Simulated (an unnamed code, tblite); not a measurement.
Species of one formula, C13H20ClMoO2P (singlet), each relaxed with PBE-D4/def2-SVP in the unnamed code.

In the def2 sets Mo takes a core potential, while STO-3G treats all electrons; there is no spin–orbit coupling. The xTB rows come from tblite. B3LYP takes the VWN-RPA correlation. Correlated methods freeze 25 core orbitals; core or outer-core shells of Mo are correlated, in sets that lack core-valence functions. Single mean-field runs in def2-TZVP are fitted with def2-universal-jkfit.

A: At MP2/def2-SVP, RPA@PBE/def2-SVP the test of the restricted singlet for broken spin symmetry was undecided. B: At MP2/def2-SVP, RPA@PBE/def2-SVP the test of the restricted singlet for broken spin symmetry was undecided.

Other spin states weren't relaxed.

A: trans-MoCpCl(CO)2(PEt3) (C13H20ClMoO2P)

```
atom   x (Å)   y (Å)   z (Å)
  C1  -1.053   3.569  -1.255
  C2  -0.875   3.368   0.143
  C3  -1.544   2.148   0.491
  C4  -2.159   1.616  -0.704
  C5  -1.843   2.499  -1.789
  C6   0.355   0.178  -2.400
  C7   1.325  -1.900  -0.256
  C8   2.790  -1.480  -0.354
  C9   0.586  -0.380   2.140
 C10   0.779  -1.646   2.976
 C11  -1.452  -1.519   0.425
 C12  -1.980  -2.020  -0.920
 C13   1.851   1.640  -0.031
Cl14   1.618   2.707  -2.608
Mo15   0.125   1.511  -0.975
 O16   0.422  -0.591  -3.281
 O17   2.832   1.811   0.585
 P18   0.156  -0.580   0.333
 H19  -0.600   4.375  -1.843
 H20  -0.314   4.020   0.823
 H21  -1.648   1.747   1.507
 H22  -2.816   0.741  -0.763
 H23  -2.157   2.389  -2.834
 H24   1.193  -2.769   0.423
 H25   0.952  -2.214  -1.252
 H26   3.195  -1.132   0.618
 H27   3.410  -2.335  -0.690
 H28   2.920  -0.658  -1.085
 H29  -0.222   0.257   2.559
 H30   1.500   0.247   2.165
 H31  -0.116  -2.301   2.973
 H32   1.640  -2.247   2.623
 H33   0.981  -1.379   4.034
 H34  -1.304  -2.367   1.128
 H35  -2.181  -0.836   0.911
 H36  -1.307  -2.776  -1.372
 H37  -2.974  -2.495  -0.796
 H38  -2.083  -1.195  -1.654
```

B: cis-MoCpCl(PEt3)(CO)2 (C₁₃H₂₀ClMoO₂P)

Cartesian coordinates in Å:
```
C -2.010 0.528 -1.899
C -2.858 -0.598 -1.700
C -2.375 -1.684 -2.494
C -1.219 -1.220 -3.217
C -0.985 0.149 -2.836
C 1.064 -0.384 2.162
C 2.083 -1.496 1.915
C 1.833 1.349 -0.084
C 2.487 2.397 0.818
C -0.684 1.764 1.225
C -2.062 1.407 1.778
C 1.260 -1.335 -1.522
C -0.157 -3.118 -0.859
Cl -1.741 -1.837 1.127
Mo -0.616 -1.217 -1.030
O 2.383 -1.443 -1.861
O 0.108 -4.255 -0.808
P 0.400 0.375 0.608
H -2.136 1.516 -1.440
H -3.697 -0.653 -0.997
H -2.826 -2.681 -2.560
H -0.650 -1.790 -3.961
H -0.208 0.807 -3.244
H 1.484 0.436 2.783
H 0.173 -0.787 2.683
H 2.977 -1.138 1.364
H 2.432 -1.920 2.878
H 1.628 -2.316 1.326
H 1.445 1.810 -1.018
H 2.579 0.600 -0.417
H 1.792 3.215 1.095
H 2.876 1.952 1.757
H 3.349 2.863 0.299
H -0.087 2.305 1.991
H -0.774 2.459 0.361
H -1.993 0.757 2.671
H -2.605 2.332 2.064
H -2.670 0.853 1.038
```

**Question.** Estimate their order by electronic energy at PBE0-D4/def2-TZVP, counted from the lowest.

**Answer.** B (0.00) < A (0.18), in eV.

**Question.** Do the other levels pick the same lowest one?

**Answer.** All that were run do. Energies above each level's lowest (eV):

| level | A | B |
| --- | --- | --- |
| GFN1-xTB | 0.16 | 0.00 |
| GFN2-xTB | 0.08 | 0.00 |
| HF/STO-3G | 0.39 | 0.00 |
| HF/def2-SVP | 0.17 | 0.00 |
| PBE-D4/def2-SVP | 0.22 | 0.00 |
| PBE-D4/def2-TZVP | 0.17 | 0.00 |
| r2SCAN-D4/def2-TZVP | 0.17 | 0.00 |
| B3LYP-D4/def2-TZVP | 0.16 | 0.00 |
| PBE0-D4/def2-SVP | 0.23 | 0.00 |
| PBE0-D4/def2-TZVP | 0.18 | 0.00 |
| RPA@PBE/def2-SVP | 0.23 | 0.00 |
| MP2/def2-SVP | 0.37 | 0.00 |
Point groups (tolerance 0.1 Å): A not assigned, B not assigned. A and B have the same bonds, so they are conformers or stereoisomers.

Time and hardware: 22 timed runs behind this (inputs of 38 atoms), on 1 to 2 threads of AMD EPYC 7R13, plus one NVIDIA H100 GPU for 18 of the runs. Of these: PBE-D4/def2-SVP single point in the unnamed code (2 runs), 3.6 s each on one NVIDIA H100 GPU, with 2 threads; MP2/def2-SVP single point in the unnamed code (2 runs), 3.8 to 4.2 s each on one NVIDIA H100 GPU, with 2 threads; B3LYP-D4/def2-TZVP single point in the unnamed code (2 runs), 3.7 to 4.9 s each on one NVIDIA H100 GPU, with 2 threads; PBE0-D4/def2-TZVP single point in the unnamed code (2 runs), 4.3 to 7.5 s each on one NVIDIA H100 GPU, with 2 threads; PBE-D4/def2-TZVP single point in the unnamed code (2 runs), 5.5 to 7 s each on one NVIDIA H100 GPU, with 2 threads. Each time covers all that its run computed. The hosts and some GPUs were shared, so the times are rough. The unnamed code was a development build.
